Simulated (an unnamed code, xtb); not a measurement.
**Ranking isomers of C5H6FN3**

11 gas-phase structures of C5H6FN3, from a drawn sample of its isomers (lower ones may exist). Each was relaxed with GFN2-xTB; where two conformers were screened, the lower at r2SCAN-D4/def2-SVP is listed:

A. `CCc1ncc(F)nn1`, a singlet
B. `Fc1cn(C2CC2)nn1`, a singlet
C. `C/N=C\c1cn[nH]c1F`, a singlet
D. `C/N=C\c1[nH]ncc1F`, a singlet
E. `C=Cn1nc(C)c(F)n1`, a singlet
F. `C=Cc1n[nH]c(CF)n1`, a singlet
G. `C=Cn1cc(N)c(F)n1`, a singlet
H. `Fc1nncn1C1CC1`, a singlet
I. `Cc1ncnc(CF)n1`, a singlet
J. `NCc1cnc(F)nc1`, a singlet
K. `C/C=N\c1n[nH]cc1F`, a singlet

**Question.** Estimate their order in r2SCAN-D4/def2-SVP energy at these geometries, lowest first.

**Answer.** Calculated order at r2SCAN-D4/def2-SVP: J (0.000), I (0.074), F (0.701), A (1.057), G (1.202), K (1.271), E (1.299), C (1.339), D (1.394), H (1.604), B (2.009) eV. Less than 1 kcal/mol parts K and E; E and C, so the order within those pairs means little. CCSD(T)/def2-SVP + ΔMP2/def2-TZVPP after further relaxation puts I lowest instead.

Energies above the lowest of each column, in eV; the last columns are at B3LYP-D3(BJ)/def2-SVP geometries and were run for some of them only (a dash: not run or not comparable):

| structure | GFN2-xTB | HF/STO-3G | r2SCAN-D4/def2-SVP | B3LYP-D3(BJ)/def2-SVP | CCSD(T)/def2-SVP + ΔMP2/def2-TZVPP |
| --- | --- | --- | --- | --- | --- |
| J | 0.487 | 0.262 | 0.000 | 0.043 | 0.065 |
| I | 0.000 | 0.000 | 0.074 | 0.000 | 0.000 |
| F | 0.821 | 1.037 | 0.701 | 0.773 | 0.720 |
| A | 1.015 | 0.628 | 1.057 | – | – |
| G | 1.060 | 1.784 | 1.202 | – | – |
| K | 0.988 | 1.441 | 1.271 | – | – |
| E | 0.968 | 1.264 | 1.299 | – | – |
| C | 1.170 | 1.362 | 1.339 | – | – |
| D | 1.170 | 1.501 | 1.394 | – | – |
| H | 0.742 | 1.029 | 1.604 | – | – |
| B | 1.241 | 1.476 | 2.009 | – | – |

CCSD(T)/def2-SVP + ΔMP2/def2-TZVPP puts I lowest of those it was run on; r2SCAN-D4/def2-SVP picks J. CCSD(T)/def2-SVP + ΔMP2/def2-TZVPP orders those it was run on as I (0.000), J (0.065), F (0.720) eV. Flexible structures stand in one conformer each, not always the lowest. Frequencies (GFN2-xTB) were run for F, I, J alone. ΔMP2 is the change of the MP2 energy from the smaller to the larger basis.

Over these structures GFN2-xTB departs from r2SCAN-D4/def2-SVP by 0.260 eV on average once a common shift is removed. The r2SCAN-D4/def2-SVP energy: about 2.4 s on a shared host (unnamed code).

Hardware used for the timed runs behind this: 4 threads of Arm Neoverse V1. The machines were shared with other jobs. The unnamed code was a development build.
